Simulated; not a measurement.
Geometry optimisation, DFT LDA, scalar-relativistic, plane waves, PAW.

input.yaml

```yaml
accuracy: low
crystal:
  lattice:
    - [7.67918, 0.0, 0.0]
    - [0.0, 7.67918, 0.0]
    - [0.0, 0.0, 18.2555]
  atoms:
    - { symbol: H, position: [0.409392, 0.0, 0.054778] }
    - { symbol: H, position: [0.090608, 0.0, 0.054778] }
    - { symbol: H, position: [0.909392, 0.0, 0.054778] }
    - { symbol: H, position: [0.590608, 0.0, 0.054778] }
    - { symbol: H, position: [0.409392, 0.5, 0.054778] }
    - { symbol: H, position: [0.090608, 0.5, 0.054778] }
    - { symbol: H, position: [0.909392, 0.5, 0.054778] }
    - { symbol: H, position: [0.590608, 0.5, 0.054778] }
    - { symbol: Si, position: [0.25, 0.0, 0.1021884] }
    - { symbol: Si, position: [0.75, 0.0, 0.1021884] }
    - { symbol: Si, position: [0.25, 0.5, 0.1021884] }
    - { symbol: Si, position: [0.75, 0.5, 0.1021884] }
    - { symbol: Si, position: [0.25, 0.25, 0.1765495] }
    - { symbol: Si, position: [0.75, 0.25, 0.1765495] }
    - { symbol: Si, position: [0.25, 0.75, 0.1765495] }
    - { symbol: Si, position: [0.75, 0.75, 0.1765495] }
    - { symbol: Si, position: [0.0, 0.25, 0.2509107] }
    - { symbol: Si, position: [0.5, 0.25, 0.2509107] }
    - { symbol: Si, position: [0.0, 0.75, 0.2509107] }
    - { symbol: Si, position: [0.5, 0.75, 0.2509107] }
    - { symbol: Si, position: [0.0, 0.0, 0.3252718] }
    - { symbol: Si, position: [0.5, 0.0, 0.3252718] }
    - { symbol: Si, position: [0.0, 0.5, 0.3252718] }
    - { symbol: Si, position: [0.5, 0.5, 0.3252718] }
    - { symbol: Si, position: [0.25, 0.0969069, 0.3974419] }
    - { symbol: Si, position: [0.75, 0.0969069, 0.3974419] }
    - { symbol: Si, position: [0.25, 0.4030931, 0.3777218] }
    - { symbol: Si, position: [0.75, 0.4030931, 0.3777218] }
    - { symbol: B, position: [0.5852222, 0.1998029, 0.4708444], spin: 1.0 }
magnetization:
  spin_polarized: true
basis:
  ecutwfc: 420.0
kpoints:
  mp_grid: { grid: [2, 2, 1] }
hamiltonian:
  xc: lda
  pseudopotentials: { kind: paw, paw: { folder: soft_1 } }
scf:
  occupations: { method: fermi_dirac, width: 0.02 }
  lower_state_search: "off"
relax:
  f_tol: 0.08
  max_steps: 25
  adjacent_minimum: "off"
  constraints: [{ sites: [0, 1, 2, 3, 4, 5, 6, 7, 8, 9, 10, 11] }]
```

Command:

```bash
$ dft run input.yaml --threads 2 --pin off --max-ram 5120MiB --backend cpu --events-out ev --progress --plain --runs-dir out
```

Where does it end, and by what steps?

The run converged. The threshold is loose, so the end isn't yet a minimum. Limits of this set-up: coarse k mesh, thin slab, slab without dipole correction, PAW files made for another functional, low accuracy level. After 12 steps the energy has fallen by 1.916 eV; B29 moved furthest, 1.11 Å. Joined: Si28–B29 (2.63 → 1.87 Å).

| step | energy less start (eV) | largest force component (eV/Å) | accepted |
| --- | --- | --- | --- |
| 0 | 0.0000 | 1.214 | yes |
| 1 | -0.7560 | 1.202 | yes |
| 2 | -1.3509 | 0.714 | yes |
| 3 | -1.4691 | 2.271 | yes |
| 4 | -1.7270 | 0.340 | yes |
| 5 | -1.7736 | 0.198 | yes |
| 6 | -1.7979 | 0.167 | yes |
| 7 | -1.8245 | 0.284 | yes |
| 8 | -1.8811 | 0.182 | yes |
| 9 | -1.9018 | 0.370 | yes |
| 10 | -1.9089 | 0.244 | yes |
| 11 | -1.8665 | 0.365 | no |
| 12 | -1.9159 | 0.076 | yes |

```xyz
29
Lattice="7.6792 0.0000 0.0000 0.0000 7.6792 0.0000 0.0000 0.0000 18.2555" Properties=species:S:1:pos:R:3
H 3.144 0.000 1.000
H 0.696 0.000 1.000
H 6.983 0.000 1.000
H 4.535 0.000 1.000
H 3.144 3.840 1.000
H 0.696 3.840 1.000
H 6.983 3.840 1.000
H 4.535 3.840 1.000
Si 1.920 0.000 1.865
Si 5.759 0.000 1.865
Si 1.920 3.840 1.865
Si 5.759 3.840 1.865
Si 1.898 1.920 3.161
Si 5.765 1.920 3.132
Si 1.904 5.756 3.206
Si 5.765 5.763 3.247
Si -0.029 1.900 4.472
Si 3.857 1.905 4.423
Si 0.022 5.772 4.609
Si 3.811 5.808 4.574
Si 0.182 0.058 5.908
Si 3.744 0.095 5.882
Si 0.077 3.786 5.909
Si 3.836 3.811 5.811
Si 1.972 0.534 7.394
Si 5.799 0.522 6.897
Si 1.990 2.731 6.636
Si 5.736 3.222 6.966
B 5.475 1.832 8.183
```

Time of the run: 5.4 min on 2 threads of Arm Neoverse V2 (shared host), peak memory 1.5 GiB.
